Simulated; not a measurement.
Question: All-electron atom: Db5+ in [Rn] 5f14. All-electron calculation, scalar-relativistic Kohn-Sham, r2SCAN, spin-polarised, spherical densities, finite nucleus; meta-GGA in the generalised Kohn-Sham scheme; Fermi nuclear charge, rms radius 5.96 fm (estimated from 0.836 A^(1/3) + 0.57 fm). Program: a radial shooting solver on a logarithmic mesh with Libxc functionals. Some entries of the table are withheld. Estimate them.

orbital,occ.,eigenvalue (hartree),r(max) (bohr)
1s,2,-5947.845,0.006211
2s,2,(1),0.03878
2p,6,-922.7621,0.03475
3s,2,-311.4794,0.1111
3p,6,-242.7347,0.1175
3d,10,-194.9548,0.09694
4s,2,-87.18503,0.2463
4p,6,-64.81905,0.2700
4d,10,-46.52053,0.2725
4f,14,-28.65495,0.2319
5s,2,-22.42642,0.4975
5p,6,-15.19561,0.5610
5d,10,-8.75611,0.6209
6s,2,(2),1.024
6p,6,-3.30245,1.238
5f,14,-2.83958,0.7199

Answer: 
(1) 2s eigenvalue (hartree): -1176.989
(2) 6s eigenvalue (hartree): -5.09501

The run behind this needed 0.43 s of wall time on one thread (processor not recorded).
